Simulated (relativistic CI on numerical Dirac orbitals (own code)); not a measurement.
A reference radial Dirac CI calculation of Cf³⁺ gave the lowest total energy -32976.83704 Ha in 13 SCF steps, from this input:

```
atom Cf  Z=98  charge=3  electrons=95
nucleus A=251  rms_radius_fm=5.8435
hamiltonian dirac-coulomb  breit=on  qed=on  c_scale=1
orbitals kli  potential=per-configuration
slater_scale 1
correlation none
mixing on
grid step=0.0125 r_max=64.9
scf mixing=0.4 start=green max_iterations=150 tolerance=2e-08 node_fill=0.05
configurations
  [Rn] 5f9
end
```

One setting was then changed (and the iteration limit cut to 97), and the output read:

```
error: configuration [Rn] 5f9 has 95 electrons, the ion has 96
end: refused
```

Which setting was changed?
A. node fill of the KLI weights
B. speed of light
C. charge
D. grid step

C. The charge 2. This setting is bad on purpose; its numbers may not be properties of the ion.
